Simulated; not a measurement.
Program: an electronic-structure code. Geometries: PBE0-D4/def2-TZVP. ΔE: electronic, gas phase. CCSD(T)/CBS adds triple-zeta CCSD(T) − MP2 to the extrapolated MP2 energy (def2 sets, frozen cores). This one scheme is used for every species. Scalar relativity is left out up to krypton. One conformer a species, not always the lowest.

`N[CH2][ZnH]` + `BSC=O` → `B[S][Zn][CH2]N` + `C=O`  (formal exchange of groups at a Zn–H bond)

| species | CCSD(T)/CBS(def2) energy (Eh) |
| --- | --- |
| `N[CH2][ZnH]` | -1874.10358 |
| `BSC=O` | -537.59283 |
| `B[S][Zn][CH2]N` | -2297.33975 |
| `C=O` | -114.39408 |

Work out ΔE.

ΔE = (-2297.33975) + (-114.39408) − (-1874.10358) − (-537.59283) = -0.03742 Eh = -23.5 kcal/mol.

What do rigid-rotor, harmonic-oscillator terms from PBE0-D4/def2-TZVP frequencies (298.15 K, 1 bar) make of the CCSD(T)/CBS value? (Best estimate.)

Computed: ΔZPE = +1.3 kcal/mol, ΔH = -21.3 kcal/mol, ΔS = 21 J/(mol·K), ΔG = -22.8 kcal/mol. Modes under 50 cm⁻¹ make the entropy rough.

Largest T1 diagnostic among the species: 0.018.

At CCSD(T), def2-SVP lies −1.0 kcal/mol from the extrapolated value and def2-TZVPP +1.2 kcal/mol. In def2-TZVPP, CCSD(T) changes the Hartree–Fock value by +2.1 kcal/mol (the triples alone add +0.6 kcal/mol) and MP2 by +1.8 kcal/mol. From BLYP to BHLYP (50 % exact exchange), in def2-TZVPP and without D4, ΔE moves by −2.8 kcal/mol.

Wall-clock times of runs on species here (4 to 11 atoms): CCSD(T)/def2-SVP single point (2 runs), 0.3 to 1.8 s each on 2 threads; PBE0-D4/def2-TZVP vibrational analysis (4 runs), 4 s to 1.8 min each on 2 threads, plus one NVIDIA H100 GPU for one of the runs. They ran on various AMD EPYC and Arm Neoverse processors (where recorded). Some hosts and some GPUs were shared, and the program was a development build.
